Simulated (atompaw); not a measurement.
## tellurium (Te): variants of one PAW (atompaw) potential

Base potential:

tellurium, PAW, made with atompaw 4.2.0.5 (PBE, scalar-relativistic). Core [Kr] 4d10, reference 5s2 5p4. Waves: 5s (bound): rc 1.90 bohr; 5s channel at 2.25 Ry: rc 1.60 bohr; 5p (bound): rc 1.90 bohr; 5p channel at 2.55 Ry: rc 1.90 bohr. Local part: bessel scheme, radius 1.55 bohr. Core correction: smooth core density matched at 1.05 bohr. Augmentation charge: besselshape compensation charge, radius 1.55 bohr; PAW radius 1.90 bohr; waves and projectors: custom rrkj vanderbiltortho.

Cutoffs, loose and tight: the cutoffs (Ry, on a coarse ladder) from which the occupation-weighted sum of valence levels, in a spherical-Bessel basis at the reference potential, stays within 10 and 1 mRy of its value at 400 Ry. They see the waves, projectors and local potential, not the compensation charge or the core. A dash means not determined.

A true bound ghost makes a file unfit for plane-wave use even where its test errors are small: the radial tests pick states by their node count and pass the ghost by.

| change | outcome | cutoff, loose | cutoff, tight | bound ghosts |
| --- | --- | --- | --- | --- |
| base | generated | 12 Ry | 21 Ry | d |
| local potential bessel scheme, radius 1.42 bohr | generated | 12 Ry | 21 Ry | d |
| wave 5p channel at 2.55 Ry: rc 1.90 bohr becomes 5p channel at 2.55 Ry: rc 1.64 bohr | generated | 12 Ry | 25 Ry | d |
| reference 5s2 5p3.5 | generated | 12 Ry | 25 Ry | d |
| wave 5p channel at 2.55 Ry: rc 1.90 bohr becomes 5p channel at 1.22 Ry: rc 1.90 bohr | generated | 12 Ry | 21 Ry | d |
| wave 5s (bound): rc 1.90 bohr becomes 5s (bound): rc 1.00 bohr | failed: atompaw: The overlap operator has at least one negative eigenvalue! | – | – | – |
| core correction smooth core density matched at 0.90 bohr | generated | 12 Ry | 21 Ry | d |
| augmentation besselshape compensation charge, radius 1.38 bohr; PAW radius 1.90 bohr; waves and projectors: custom rrkj vanderbiltortho | generated | 12 Ry | 21 Ry | d |
| all radii scaled by about 0.79 (s 1.50, p 1.50 bohr); local potential bessel scheme, radius 1.22 bohr; augmentation besselshape compensation charge, radius 1.22 bohr; PAW radius 1.50 bohr; waves and projectors: custom rrkj vanderbiltortho; core correction smooth core density matched at 0.84 bohr | failed: atompaw: The overlap operator has at least one negative eigenvalue! | – | – | – |
| augmentation gaussian compensation charge, radius 1.55 bohr; PAW radius 1.90 bohr; waves and projectors: custom rrkj vanderbiltortho | generated | 12 Ry | 21 Ry | d |
| local potential troulliermartins scheme with l = 2 at -0.5 Ry, radius 1.55 bohr | failed: atompaw: The overlap operator has at least one negative eigenvalue! | – | – | – |
| augmentation besselshape compensation charge, radius 1.26 bohr; PAW radius 1.90 bohr; waves and projectors: custom rrkj vanderbiltortho | generated | 12 Ry | 21 Ry | d |

What comes out with this change to the base: augmentation besselshape compensation charge, radius 1.55 bohr; PAW radius 1.90 bohr; waves and projectors: custom polynom2 7 10 vanderbiltortho?

outcome: generated; cutoff, loose: 15 Ry; cutoff, tight: 21 Ry; bound ghosts: d.

Timing: 13 timed runs behind this (3 unconverged or failed) lasted 1.9 to 4 s of wall time each (median 3.8 s), on one thread (processor not recorded).
